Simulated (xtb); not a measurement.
Intended: C₆H₇, charge +1, singlet, at a GFN2-xTB geometry (a state made from the parent by changing its charge), atoms displaced at random by about 0.06 Å a coordinate, GFN2-xTB in xtb.

The xtb input:
```
$ xtb mol.xyz --gfn 2 --chrg 1 --uhf 0 --opt --alpb watr --json

# file mol.xyz
13

C     -0.03453945    -1.27915294    -0.15230653
C      1.18696606    -0.94301747    -0.21073747
C      1.29993705     0.60125895    -0.10901547
C      0.17431309     1.25201840     0.18630482
C     -1.05718460     0.81803640     0.55258699
C     -1.43567989    -0.72462359    -0.04106156
H      2.06659854    -1.41003240    -0.32058376
H      2.22675740     1.00989496    -0.45749503
H      0.30871440     2.26760759     0.33778975
H     -1.95700626     1.35181906     0.11425558
H     -1.17143617     0.50670152     1.61786593
H     -1.80080216    -0.64605465    -1.12843430
H     -1.94818068    -1.33841551     0.55003215
```

The log (banner, timings and long lists left out):

```
   ID    Z sym.   atoms
    1    6 C      1-6
    2    1 H      7-13

           -------------------------------------------------
          |                Calculation Setup                |
           -------------------------------------------------

########################################################################
[ERROR] Program stopped due to fatal error
-2- Could not setup defaults
-1- solv_model_loadInternalParam: solvent: 'watr' is not parametrized
########################################################################
```

**Question.** Diagnose this run.

**Answer.** The solvent name is misspelt. The program stops before any SCF cycle: `-1- solv_model_loadInternalParam: solvent: 'watr' is not parametrized`. Mend: a solvent from the ALPB list, or none as in the mended run.
```diff
-$ xtb mol.xyz --gfn 2 --chrg 1 --uhf 0 --opt --alpb watr --json
+$ xtb mol.xyz --gfn 2 --chrg 1 --uhf 0 --opt --json
```
The mended run converges to -15.85192 Eh.
